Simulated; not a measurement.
Consider the formal exchange of groups at the Si–Si bond: `Cl[SiH2][SiH2][GeH3]` + `C#C` → `C#C[SiH2][GeH3]` + `[SiH3]Cl`.

Calculated with an electronic-structure code (gas phase, PBE0-D4/def2-TZVP geometries, no zero-point term in ΔE). CCSD(T)/CBS is the MP2 limit (def2-TZVPP, def2-QZVPP) plus CCSD(T) − MP2 in def2-TZVPP, frozen cores. This one scheme is used for every species. DFT in def2-TZVPP. B3LYP here is the variant with VWN-RPA as its local correlation; programs differ in this. For Ge outer-core shells are correlated without core-valence functions, which leaves a few kJ/mol of doubt a bond. Scalar relativity is left out up to krypton. Each species was taken in one conformer, which may not be the lowest.

```tsv
level	ΔE (kJ/mol)	difference from CCSD(T)/CBS
PBE-D4	-16.9	11.4
r2SCAN-D4	-27.4	0.9
PBE0-D4	-19.4	8.9
B3LYP-D4	-28.2	0.1
ωB97X-V	-27.4	0.9
PBE	-21.0	7.3
r2SCAN	-28.5	-0.2
PBE0	-23.3	5.0
B3LYP	-34.9	-6.6
HF/def2-TZVPP	-45.6	-17.3
SCS-MP2/def2-TZVPP	-40.6	-12.3
CCSD/def2-TZVPP	-31.9	-3.6
CCSD(T)/def2-TZVPP	-30.5	-2.2
HF/def2-QZVPP	-46.4	-18.1
MP2/def2-QZVPP	-36.4	-8.1
CCSD/CBS(def2)	-29.6	-1.3
CCSD(T)/CBS	-28.3	0
```

Largest T1 diagnostic among the species: 0.013.

The D4 term adds +6.7 kJ/mol with B3LYP and +3.9 kJ/mol with PBE0; it sums over pairs of atoms, weighted by their polarisabilities, and B3LYP, whose exchange is more repulsive, gets the larger term. In def2-TZVPP, CCSD(T) changes the Hartree–Fock value by +15.0 kJ/mol (the triples alone add +1.4 kJ/mol) and MP2 changes it by +8.1 kJ/mol.

CCSD(T)/CBS has its own doubt, a few kJ/mol and more with outer-core shells, so smaller differences from it don't rank the levels.

Wall-clock times of runs on species here (4 to 11 atoms): PBE-D4/def2-TZVPP single point (4 runs), 0.4 to 3.6 s each; r2SCAN-D4/def2-TZVPP single point (4 runs), 0.65 to 7 s each; PBE0-D4/def2-TZVP relaxation (4 runs), 2.4 to 62 s each; CCSD(T)/def2-TZVPP single point (4 runs), 1.1 s to 3.2 min each. They ran on 2 to 4 threads of Arm Neoverse N1 or Arm Neoverse V2 (where recorded). Some hosts were shared, and the program was a development build.
